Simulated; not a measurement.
Ca3+, 17 electrons, occupied as [Ne] 3s2 3p5 (the NIST ground configuration).

Method: scalar-relativistic Kohn-Sham, BP86, spin-polarised, spherical densities, finite nucleus; open shells are filled with parallel spins first; Fermi nuclear charge, rms radius 3.4776 fm; computed with a radial shooting solver on a logarithmic mesh with Libxc functionals.

Energy parts (Ry):
| part | energy |
|---|---|
| total | -1356.14870 |
| kinetic | 1365.53522 |
| electron-nucleus | -3178.23276 |
| Hartree | 527.24807 |
| exchange-correlation | -70.69922 |

Orbitals (lengths in bohr, moments of r in powers of bohr; <r^-3> diverges for s and p1/2; r(90%) holds 90 % of the orbital's charge):
orbital  occ.  eigenvalue (Ry)     <r^2>  <r^-3>  r(90%)
1s up       1        -293.1119  0.007940       -   0.137
1s down     1        -293.0894  0.007939       -   0.137
2s up       1        -33.10327    0.1569       -   0.567
2s down     1        -33.08436    0.1568       -   0.567
2p up       3        -27.26152    0.1326   187.5   0.540
2p down     3        -27.23417    0.1326   187.4   0.540
3s up       1         -5.88539     1.444       -    1.67
3s down     1         -5.78283     1.452       -    1.68
3p up       3         -4.43680     1.683   21.84    1.83
3p down     2         -4.33910     1.701   21.68    1.84
3d up       0         -2.31163     2.481   1.648    2.31
3d down     0         -2.23138     2.566   1.620    2.36
4s up       0         -1.73667     9.147       -    4.12
4s down     0         -1.71417     9.336       -    4.16

The highest occupied level is 3p down at -59.036 eV. Summed over all electrons, <r^2> = 12.47 bohr^2, which gives a Langevin (diamagnetic) susceptibility term of -9.88 x 10^-6 cm^3/mol. For comparison, the ionisation energy in NIST's Atomic Spectra Database is 67.273 eV (semi-empirical). In exact Kohn-Sham theory the highest level is minus the ionisation energy, but local and semilocal functionals leave it too shallow, through self-interaction and a potential that decays too fast; potentials with the right tail come closer. Spin moment in Bohr magnetons: 1. The density falls to 0.001 e/bohr^3 at r = 2.80 bohr.

The run behind this needed 0.15 s on one thread (processor not recorded).
